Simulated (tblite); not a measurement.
C5H12SSi2.
Structure used (GFN2-xTB), in Å, numbered top down from 1:
```xyz
20
C5H12SSi2 angstrom
Si     2.675   -0.665   -0.134
C      0.837   -0.652   -0.626
C      0.143    0.696   -0.385
C      0.107    0.998    1.085
C     -0.703    0.479    1.997
S     -1.991   -0.704    1.801
Si    -2.409   -0.611   -0.310
C     -1.261    0.723   -1.004
H      3.360    0.413   -0.855
H      3.246   -1.955   -0.522
H      2.825   -0.465    1.306
H      0.309   -1.426   -0.065
H      0.739   -0.909   -1.683
H      0.740    1.476   -0.874
H      0.848    1.705    1.435
H     -0.610    0.753    3.037
H     -2.173   -1.943   -0.860
H     -3.810   -0.221   -0.432
H     -1.175    0.613   -2.086
H     -1.701    1.708   -0.826
```

Calculated harmonic vibrations of the isolated species, GFN2-xTB (tblite), most abundant isotopes, no scaling. The method is semi-empirical: single wavenumbers can be off by several per cent or more. Modes of hydrogen on silicon can be 10 to 20 % off. One conformer, not necessarily the lowest.

Harmonic wavenumbers (cm⁻¹): 40.4, 64.4, 108.0, 130.5, 178.5, 245.4, 251.7, 309.6, 420.7, 458.3, 490.2, 501.2, 510.8, 546.6, 552.8, 648.0, 676.9, 719.9, 729.8, 738.5, 767.2, 781.9, 783.5, 789.3, 796.5, 820.2, 837.8, 880.7, 913.4, 1038.2, 1076.5, 1146.1, 1168.8, 1209.1, 1225.8, 1274.9, 1303.4, 1327.9, 1353.5, 1471.2, 1473.1, 1669.3, 2245.8, 2265.7, 2277.8, 2280.3, 2302.8, 2902.1, 2951.9, 2954.7, 2971.5, 2980.6, 3045.3, 3080.7.

A = 1964, B = 769.7, C = 678.1 MHz; mass 160.020 u (most abundant isotopes); point group C1, symmetry number 1.

Question: What is the zero-point energy?

Answer: Half the sum of the wavenumbers: 32345 cm⁻¹ = 386.93 kJ/mol.

Question: Give the ideal-gas entropy at 298.15 K and 1 bar in the rigid-rotor, harmonic-oscillator model (classical rotation).

Answer: Translation 172.15, rotation 126.06, vibration 131.63: S = 429.8 J/(mol K).

Question: And Cp and H(298.15 K) − H(0)?

Answer: Cp = 182.59 J/(mol K), of which vibrations give 149.33 (their classical limit is 54 R = 449.0); H(298.15 K) − H(0) = 31.05 kJ/mol without the zero-point energy, 21.14 from vibrations.

Question: Which modes carry the vibrational entropy at 298.15 K?

Answer: 40.4 cm⁻¹: 21.92; 64.4 cm⁻¹: 18.06; 108.0 cm⁻¹: 13.83; 130.5 cm⁻¹: 12.30; 178.5 cm⁻¹: 9.81; 245.4 cm⁻¹: 7.38 J/(mol K); the other 48 give 48.34 together.

Question: How do the functions run with temperature in this model?

Answer: 
```json
{"T (K)": "150", "S (J/(mol K))": "335.4", "Cp (J/(mol K))": "101.8", "H − H(0) (kJ/mol)": "9.99", "G − H(0) (kJ/mol)": "-40.32", "ln q(vib)": "3.21"}
{"T (K)": "250", "S (J/(mol K))": "400.0", "Cp (J/(mol K))": "156.7", "H − H(0) (kJ/mol)": "22.88", "G − H(0) (kJ/mol)": "-77.12", "ln q(vib)": "5.94"}
{"T (K)": "400", "S (J/(mol K))": "490.4", "Cp (J/(mol K))": "230.4", "H − H(0) (kJ/mol)": "52.17", "G − H(0) (kJ/mol)": "-144.00", "ln q(vib)": "10.26"}
{"T (K)": "600", "S (J/(mol K))": "597.6", "Cp (J/(mol K))": "297.8", "H − H(0) (kJ/mol)": "105.48", "G − H(0) (kJ/mol)": "-253.07", "ln q(vib)": "16.06"}
{"T (K)": "900", "S (J/(mol K))": "731.3", "Cp (J/(mol K))": "360.4", "H − H(0) (kJ/mol)": "205.04", "G − H(0) (kJ/mol)": "-453.12", "ln q(vib)": "24.27"}
```

q(vib) and H(0) count from the zero-point level.

Question: Blend soft modes into free rotors: weight 1/[1 + (100 cm⁻¹/ν̃)⁴] for the oscillator and the rest for a rotor with moment μB/(μ + B), μ = h/(8π²ν), B = 10⁻⁴⁴ kg m². What vibrational entropy results?

Answer: 120.69 J/(mol K) in place of 131.63, which changes −T·S at 298.15 K by +3.26 kJ/mol.

Question: What must be added to the electronic energy to get the Gibbs energy at 298.15 K and 1 bar?

Answer: ZPE + [H(298.15 K) − H(0)] − T·S = 386.93 + 31.05 − 128.16 = 289.82 kJ/mol.

Hindered rotation and anharmonicity are outside this model. Other conformers, if any are populated, would add a mixing term that is left out. The structure is chiral; the term R ln 2 for an equal mix with its mirror image is left out.

Cost: the GFN2-xTB harmonic vibrations run behind this (20 atoms in its input) took 1.8 s of wall time on one thread of Arm Neoverse N1. The host was shared with other jobs, which can slow a run.
